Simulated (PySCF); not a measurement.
3-bromothiophene: removing and adding an electron

Parent: 3-bromothiophene, `Brc1ccsc1` (C4H3BrS). Numbering: `[Br:1][c:2]1[cH:3][cH:4][s:5][cH:6]1` These are map numbers, not IUPAC locants.

Computed at ωB97X-D3(BJ)/ma-def2-TZVP // PBE0-D3(BJ)/ma-def2-SVP with PySCF (density fitting, grid level 2). The prefix ma- adds one diffuse s and one diffuse p function on all atoms but H. Zero-point and thermal terms (298.15 K, 1 bar) come from unscaled PBE0-D3(BJ)/ma-def2-SVP harmonic frequencies, with soft modes damped to free rotors in the entropy.

Frontier levels of the parent: HOMO -9.15 eV, LUMO 1.14 eV.

Oxidation to the radical cation:
```
Vertical ionisation energy (electronic)              : 8.97 eV
Adiabatic ionisation energy (with zero-point energy) : 8.75 eV
Adiabatic, electronic part                           : 8.77 eV
Vertical gap at the product's structure              : 8.55 eV
Inner reorganisation energy (four-point)             : 419 meV
Relaxation of product / of parent                    : 199 / 220 meV
⟨S²⟩ of the product                                  : 0.765
Largest spin populations                             : C6 0.34, C4 0.28, C2 0.26, Br1 0.18
Largest changes of atomic charge                     : Br1 0.29, S5 0.19, C6 0.14, C4 0.13
Distances that move most (Å)                         : C2–C6 1.370 → 1.434; Br1–C2 1.878 → 1.817; S5–C6 1.717 → 1.673; C4–S5 1.718 → 1.760
Potential in DMF                                     : 6.53 V absolute, 1.99 V against Fc+/Fc computed at 4.54 V (solvation -13 → -225 kJ/mol)
```

Vertical electron affinity to the radical anion: -0.96 eV. The extra electron is not bound at this structure, the number hangs on the basis, and the ion was not relaxed.

Solvents are IEF-PCM continua (electrostatics only, gas-phase structures); absolute potentials refer to an electron at rest in vacuum. Fc+/Fc in DMF, 4.54 V, is ωB97X-D3(BJ)/ma-def2-TZVP on PBE0-D3(BJ)/def2-SVP structures with GFN2-xTB thermal terms. Benchmark calculations put it near 5.0 V in acetonitrile and DMSO, so it is about 0.5 V low, and the value against it can read up to that much too high.

Measured values (NIST Chemistry WebBook, evaluated or the median of agreeing entries): vertical ionisation energy 8.97 eV (computed 8.97, difference 0.00); adiabatic ionisation energy 8.81 eV (computed 8.75, difference -0.06).

Note: spin-orbit coupling is left out of the energies, which matters for open shells on the heavier atoms; atoms from Ga to Kr are treated without relativity.

Run time: the PySCF run behind this (9 atoms in its input) took 12 min (wall time) on one thread of AMD EPYC 9R45, with a peak memory of 1.4 GiB. The host was shared with other jobs, which can slow a run.
